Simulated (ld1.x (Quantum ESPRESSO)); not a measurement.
**Plane-wave convergence, TM potential for Te (Z = 52)**

* Element: Te (Z = 52)
* Generator: ld1.x (Quantum ESPRESSO) 7.5
* Type: norm-conserving Troullier–Martins (Kleinman–Bylander form)
* Functional: LDA (PZ)
* Relativity: scalar-relativistic
* Frozen core: [Ar] 3d10 4s2
* Valence charge: 22
* Reference configuration: 4p6 4d10 5s2 5p4
* Partial waves: 5s (bound): rc 1.70 bohr; 4d (bound): rc 1.50 bohr; 4p (bound): rc 1.25 bohr
* Local potential: the p channel
* Core correction: a·sin(br)/r model core inside 0.95 bohr

Occupied shells without a wave of their own: 5p. They enter only through the test configuration that unscreens the potential, and ld1.x also counts them in the model core charge.

The pseudo-atom Hamiltonian at the reference potential is diagonalised in spherical Bessel functions j_l(qr) that vanish at 20 bohr, with q² up to the cutoff. All-electron valence levels (Ry): 5s -1.1290, 4d -3.0646, 4p -8.3930, 5p -0.4496.

Q: How do the lowest levels (Ry) of each channel move with the cutoff, and are there ghosts?

A:

| cutoff (Ry) | s #1 | s #2 | s #3 | d #1 | p #1 | p #2 | f #1 | f #2 | Σ f·Δε (mRy) |
| --- | --- | --- | --- | --- | --- | --- | --- | --- | --- |
| 8 | -1.1105 | -0.2263 | 0.0006 | -0.1427 | -3.8247 | -0.0877 | 0.1140 | 0.2390 | 58271.3 |
| 21 | -5.9283 | -1.1194 | -0.0367 | -1.3434 | -7.4859 | -0.3293 | 0.1140 | 0.2389 | 23312.9 |
| 40 | -7.4650 | -1.1283 | -0.0368 | -2.5796 | -8.3623 | -0.4716 | 0.1140 | 0.2389 | 5105.0 |
| 70 | -7.4914 | -1.1289 | -0.0369 | -3.0423 | -8.3880 | -0.4884 | 0.1140 | 0.2389 | 255.6 |
| 110 | -7.4970 | -1.1290 | -0.0369 | -3.0643 | -8.3929 | -0.4889 | 0.1140 | 0.2389 | 4.0 |
| 200 | -7.4972 | -1.1290 | -0.0369 | -3.0646 | -8.3931 | -0.4890 | 0.1140 | 0.2389 | 0.1 |
| 400 | -7.4972 | -1.1290 | -0.0369 | -3.0646 | -8.3931 | -0.4890 | 0.1140 | 0.2389 | 0.0 |

Result: ghost state, extra bound levels that the all-electron valence spectrum of the same l lacks: s at -102.0 eV (a true bound ghost makes a file unfit for plane-wave use); 10 mRy is reached at 100 Ry and 1 mRy at 160 Ry.

Note: ghost state, extra bound levels that the all-electron valence spectrum of the same l lacks: s at -102.0 eV. A true bound ghost makes a file unfit for plane-wave use. The potential misses its own reference levels by up to 0.5 eV. ld1.x takes every shell without a wave as core, so the model core holds the 5p electrons as well and exchange and correlation see them twice. This cancels in the reference configuration, but the file is broken for other ones, and its errors say nothing about a proper core correction. Its largest configuration-test error is -3904 meV.

Run time: the run behind this needed 2.2 s (wall time) on one thread (processor not recorded).
